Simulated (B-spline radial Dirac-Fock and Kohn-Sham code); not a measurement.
## Magnetic form factor of the 5f shell of Fm

System: atomic fermium in the configuration 1s2 2s2 2p6 3s2 3p6 3d10 4s2 4p6 4d10 4f14 5s2 5p6 5d10 5f11 6s2 6p6 7s2 7p1 (an excited configuration).

Input file task.json (cfg lists n, l and occupation; rrms is the nuclear radius in fm):

```json
{"items": [{
  "Z": 100,
  "q": 0,
  "cfg": [[1, 0, 2], [2, 0, 2], [2, 1, 6], [3, 0, 2], [3, 1, 6], [3, 2, 10], [4, 0, 2], [4, 1, 6], [4, 2, 10], [4, 3, 14], [5, 0, 2], [5, 1, 6], [5, 2, 10], [5, 3, 11], [6, 0, 2], [6, 1, 6], [7, 0, 2], [7, 1, 1]],
  "A": 257,
  "rrms": 5.8852,
  "do": ["scatter"],
  "s": [0.0, 0.04, 0.06, 0.07, 0.09, 0.11, 0.13, 0.17, 0.21, 0.26, 0.32, 0.4, 0.49, 0.61, 0.77, 0.95, 1.19, 1.48, 1.84, 2.29, 2.85, 3.55, 4.42],
  "pz": [0, 0.1, 0.14, 0.2, 0.29, 0.42, 0.59, 0.85, 1.2, 1.7, 2.5, 3.5, 5.0, 7.2, 10.0, 15.0, 21.0, 30.0, 42.0, 61.0, 87.0],
  "hv_scatter": [1000, 8047.8, 10000, 17479.3, 50000, 100000, 200000, 500000]
}]}
```

Launch: `python xray_run.py task.json out`

Method: relativistic Hartree-Fock (Dirac-Fock) wave functions, averaged over the configuration. Computed with a radial finite-basis atomic code. ⟨j_K⟩ is the integral of the 5f radial density with the spherical Bessel function j_K(4πsr), s = sin θ/λ.

| s (Å⁻¹) | ⟨j0⟩ | ⟨j2⟩ | ⟨j4⟩ | ⟨j6⟩ |
| --- | --- | --- | --- | --- |
| 0 | 1.0000 | 0.0000 | 0.0000 | 0.0000 |
| 0.04 | 0.9843 | 0.0063 | 0.0000 | 0.0000 |
| 0.06 | 0.9650 | 0.0139 | 0.0001 | 0.0000 |
| 0.07 | 0.9527 | 0.0187 | 0.0002 | 0.0000 |
| 0.09 | 0.9233 | 0.0300 | 0.0005 | 0.0000 |
| 0.11 | 0.8881 | 0.0434 | 0.0010 | 0.0000 |
| 0.13 | 0.8479 | 0.0583 | 0.0018 | 0.0000 |
| 0.17 | 0.7563 | 0.0907 | 0.0048 | 0.0002 |
| 0.21 | 0.6560 | 0.1234 | 0.0097 | 0.0006 |
| 0.26 | 0.5286 | 0.1601 | 0.0188 | 0.0017 |
| 0.32 | 0.3854 | 0.1929 | 0.0331 | 0.0043 |
| 0.4 | 0.2272 | 0.2138 | 0.0551 | 0.0103 |
| 0.49 | 0.1018 | 0.2091 | 0.0787 | 0.0200 |
| 0.61 | 0.0109 | 0.1728 | 0.1008 | 0.0354 |
| 0.77 | -0.0225 | 0.1073 | 0.1083 | 0.0540 |
| 0.95 | -0.0091 | 0.0461 | 0.0934 | 0.0659 |
| 1.19 | 0.0176 | 0.0043 | 0.0586 | 0.0649 |
| 1.48 | 0.0274 | -0.0041 | 0.0225 | 0.0479 |

Radial moments of the shell: ⟨r²⟩ = 1.348, ⟨r⁴⟩ = 3.700, ⟨r⁶⟩ = 19.89 in powers of bohr.
